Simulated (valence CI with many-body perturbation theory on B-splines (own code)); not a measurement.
# Rg61+: one-electron terms

Computed by relativistic CI+MBPT: four valence electrons over a frozen Dirac-Fock core [Kr] 4d10, radial functions for each j: 8 s, 8 p, 9 d, 9 f, 6 g, 3 h, 2 i, with the one-electron correlation potential Σ1 (screened to all orders), the two-electron term Σ2, the three-electron term Σ3, Breit, model QED; selected single and double excitations, second order for the rest (own B-spline code, finite nucleus).

The last digits are not significant, and no measured levels were compared; by estimate large intervals hold to a few tenths of a per cent, small ones and those within an open d or f shell to about a per cent. Only levels of the ground parity were solved; by the run's estimate the other parity begins above the list, which can be wrong where configurations are misplaced. The start configuration was taken from a lighter ion of the sequence.

These are the spectroscopic orbitals of the CI (the correlating ones are not listed), shaped by the core and the other valence electrons. h is the expectation value of the core's Dirac-Fock operator, without the valence repulsion; Σ1 is computed up to l = 3 at one energy for each symmetry, that of its lowest orbital but kept below the first core excitation, so for empty shells it is not the orbital's own correlation shift; Breit and QED include the response of the core.

```tsv
Orbital	h (hartree)	Σ1 (cm⁻¹)	Breit (cm⁻¹)	QED (cm⁻¹)	⟨r⟩ (bohr)
5s1/2	-126.38	-23484	31132	21569	0.3969
6s1/2	-81.218	-8219	15315	10906	0.6188
7s1/2	-56.697	-4145	8725	6385	0.8865
5p1/2	-122.25	-23701	46818	4661	0.3977
6p1/2	-79.022	-8622	24103	2453	0.6214
7p1/2	-55.383	-4375	13560	1443	0.8936
5p3/2	-109.6	-15568	19379	4755	0.4469
6p3/2	-72.408	-6631	10495	2615	0.6800
7p3/2	-51.471	-3561	7416	1575	0.9632
5d3/2	-103.49	-17385	17383	-692	0.4443
6d3/2	-69.075	-7437	9685	-354	0.6842
7d3/2	-49.456	-4017	5881	-205	0.9742
5d5/2	-101.2	-15898	11695	163	0.4557
6d5/2	-67.838	-6874	6446	117	0.6977
7d5/2	-48.708	-3723	4004	79.5	0.9900
4f5/2	-155.55	-33926	16347	-3196	0.2257
5f5/2	-94.333	-17970	7475	-1108	0.4390
4f7/2	-153.87	-31975	6956	-1993	0.2298
5f7/2	-93.621	-17066	3498	-638	0.4432
5g7/2	-87.61		638	-504	0.4104
5g9/2	-87.365		-916	-305	0.4126
```

Among the shells of the start configuration 4f4, Σ1 is largest in size for 4f5/2, where it is 0.099 % of h.

Lowest root of each symmetry, sizes in configuration state functions:

```tsv
J	Parity	Roots	Reference	Variational	Second order	Change by selected CI (cm⁻¹)	Change by second order (cm⁻¹)
0	even	4	14	9498	19598	-12880	-2
1	even	5	30	22645	10524	-7999	-4
2	even	11	52	24484	26525	-9723	-26
3	even	9	54	23160	38696	-8321	-75
4	even	12	59	23603	43013	-7991	-57
5	even	9	48	22980	41316	-6654	-60
6	even	9	39	23546	34085	-7192	-80
7	even	6	25	23246	24160	-6980	-53
8	even	5	18	23681	12923	-7004	-11
9	even	2	7	17786	8247	-6659	-7
10	even	2	3	13289	4117	-7071	-4
```

The run behind this needed 3.9 min (wall time) on one thread of Arm Neoverse V1. The host was shared, so the time is rough.
